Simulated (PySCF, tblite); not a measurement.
One entry of a table of gas-phase calculations, keyed by method. Lists by class give the value and the number of equivalent atoms.

```json
{
 "formula": "C6H10ClFSi",
 "smiles": "C=C[C@]1(F)C[Si@@H](CCl)C1",
 "inchi": "InChI=1S/C6H10ClFSi/c1-2-6(8)3-9(4-6)5-7/h2,9H,1,3-5H2/t6-,9+",
 "charge": 0,
 "multiplicity": 1,
 "geometry_level": "GFN2-xTB",
 "electronic_structure_code": "PySCF",
 "results": {
  "GFN2-xTB geometry": {
   "point_group": "C1",
   "rotational_constants_GHz": [3.291, 0.485, 0.477]
  },
  "PBE0/pcSseg-1 ground state and GIAO shieldings, non-relativistic": {
   "dipole_D": 1.48,
   "homo_eV": -7.65,
   "lumo_eV": -0.09,
   "shift_vs_computed_TMS_C_by_class_ppm": [
    [150.0, 1],
    [114.7, 1],
    [95.0, 1],
    [32.3, 1],
    [31.8, 2]
   ],
   "shift_vs_computed_TMS_H_by_class_ppm": [
    [6.08, 1],
    [5.7, 1],
    [5.36, 1],
    [4.52, 1],
    [3.16, 2],
    [2.21, 2],
    [1.84, 2]
   ],
   "shielding_other_nuclei_by_class_ppm": [
    ["F", 321.7, 1],
    ["Si", 386.3, 1],
    ["Cl", 935.0, 1]
   ]
  },
  "GFN2-xTB harmonic vibrations, gas phase": {
   "strongest_ir_bands_cm-1_km_per_mol_modes": [
    [633.5, 73.3, 1],
    [715.1, 75.7, 1],
    [739.1, 83.1, 1],
    [767.0, 115.7, 1],
    [857.7, 123.7, 1],
    [2273.1, 243.1, 1]
   ],
   "zpe_kcal_per_mol": 88.6
  }
 }
}
```

With B = h/(8π²I), that is 505.379 GHz u Å² over I, the principal moments of inertia are 153.6, 1042.4 and 1059.0 u Å² (most abundant isotopes); the inertial defect Ic − Ia − Ib is -137.0 u Å² (zero for a rigid planar frame, negative otherwise). The rotational constants make it an asymmetric top with κ = (2B − A − C)/(A − C) = -0.99, nearer the prolate limit (−1).

 NMR classes are plain means over equivalent atoms (diastereotopic ones count apart unless rotation or inversion swaps them), as if these changed places fast; in this geometry the members of some classes differ.

For the NMR shielding job (PBE0/pcSseg-1), time: 82 s of wall time; peak memory 1.1 GiB. Hardware: Arm Neoverse N1, one thread, shared host with 64 logical CPUs at a one-minute load of 60.

Conformer computed: `[CH2:1]=[CH:2][C@:3]1([F:4])[CH2:5][Si@@H:6]([CH2:7][Cl:8])[CH2:9]1`: C1–C2–C3–F4 0°, C5–Si6–C7–Cl8 171°.

One conformer stands for the species.
